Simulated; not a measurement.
Species: Rf XII. Configuration: [Rn] 5f6 7p1 (not the ground configuration). Calculated with a radial shooting solver on a logarithmic mesh with Libxc functionals: scalar-relativistic Kohn-Sham, r2SCAN, spin-polarised, spherical densities, finite nucleus; open shells are filled with parallel spins first (spin-orbit coupling, left out, can overturn this in heavy ions); meta-GGA in the generalised Kohn-Sham scheme; Fermi nuclear charge, rms radius 5.95 fm (estimated from 0.836 A^(1/3) + 0.57 fm).

Unscreened Slater integrals over Kohn-Sham orbitals (cm^-1). They are taken over the spin-up orbitals.

integral,value
"F0(7p,7p)",91027
"F2(7p,7p)",50773
"F0(7p,6p)",108570
"F2(7p,6p)",39508
"G0(7p,6p)",6846.9
"G2(7p,6p)",10033
"F0(7p,5f)",115380
"F2(7p,5f)",28321
"G2(7p,5f)",6672.8
"G4(7p,5f)",6474.9
"F0(7p,6s)",111390
"G1(7p,6s)",12403
"F0(6p,6p)",165530
"F2(6p,6p)",91218
"F0(6p,5f)",190370
"F2(6p,5f)",81451
"G2(6p,5f)",38449
"G4(6p,5f)",31577
"F0(6p,6s)",176650
"G1(6p,6s)",110260
"F0(5f,5f)",250440
"F2(5f,5f)",129550
"F4(5f,5f)",87090
"F6(5f,5f)",64997
"F0(5f,6s)",212090
"G3(5f,6s)",54771
"F0(6s,6s)",192000

Derived for the open shells (J is the average intra-shell exchange parameter used in DFT+U). 5f: F4/F2 = 0.672, F6/F2 = 0.502, J = (286 F2 + 195 F4 + 250 F6)/6435 = 10920 cm^-1. 7p: J = F2/5 = 10150 cm^-1.

Time and hardware: the calculation behind this took 0.29 s of wall time on one thread (processor not recorded).
